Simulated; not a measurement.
Reactions of `BN=C(O)[SiH3]`.

Computed with an electronic-structure code on PBE0-D4/def2-TZVP structures; ΔE is electronic, products minus reactants. CCSD(T)/CBS is the MP2 limit (def2-TZVPP, def2-QZVPP) plus CCSD(T) − MP2 in def2-TZVPP, frozen cores. Double bonds are as drawn, so ΔE can hold a change between cis and trans. Elements past krypton have def2 core potentials. For In, Se outer-core shells are correlated without core-valence functions, which leaves a few kJ/mol of doubt a bond. Scalar relativity is left out up to krypton. Each species was taken in one conformer, which may not be the lowest.

```csv
reaction,HF/CBS(def2) (kJ/mol)
`B/N=C(/O)[SiH3]` + `CC(N)O` → `BNC(C)O` + `N=C(O)[SiH3]`,-49
`B/N=C(/O)[SiH3]` + `[SiH3]C#CS` → `[SiH3]C#CS[SiH3]` + `BN=CO`,-73
`B/N=C(/O)[SiH3]` + `[AlH2][SeH]` → `[AlH2][Se][SiH3]` + `BN=CO`,-78
`B/N=C(/O)[SiH3]` + `C[Si](O)(O)O` → `BO[Si](C)(O)O` + `N=C(O)[SiH3]`,-46
`B/N=C(/O)[SiH3]` + `CNCF` → `BN(C)CF` + `N=C(O)[SiH3]`,-36
`B/N=C(/O)[SiH3]` + `C=C(O)[SiH3]` → `BOC(=C)[SiH3]` + `N=C(O)[SiH3]`,-44
`B/N=C(/O)[SiH3]` + `[OH][In]([OH])[SH]` → `[OH][In]([SH])[O][SiH3]` + `BN=CO`,-139
`B/N=C(/O)[SiH3]` + `O[SiH2]F` → `BO[SiH2]F` + `N=C(O)[SiH3]`,-45
`B/N=C(/O)[SiH3]` + `[NH2][AlH][SeH]` → `[SiH3][NH][AlH][SeH]` + `BN=CO`,-75
`B/N=C(/O)[SiH3]` + `C#C[SiH2]O` → `BO[SiH2]C#C` + `N=C(O)[SiH3]`,-47
```

(1) Give the CCSD(T)/CBS values in the same order. (Estimate.)

Largest T1 diagnostic: 0.016, for `[OH][In]([OH])[SH]`.

Results:

(1) The program gave: -46, -69, -74, -28, -38, -35, -114, -25, -63, -29 kJ/mol.

Wall times of runs on species here (5 to 13 atoms): PBE0-D4/def2-TZVPP single point (23 runs), 1.4 to 4.4 s each on 2 to 4 threads, plus one NVIDIA H100 GPU for one of the runs; PBE0-D4/def2-TZVP vibrational analysis (17 runs), 34 s to 2.5 min each on 2 to 4 threads. They ran on various AMD EPYC, Arm Neoverse and Intel Xeon processors (where recorded). Some hosts and some GPUs were shared with other jobs. The program was a development build.
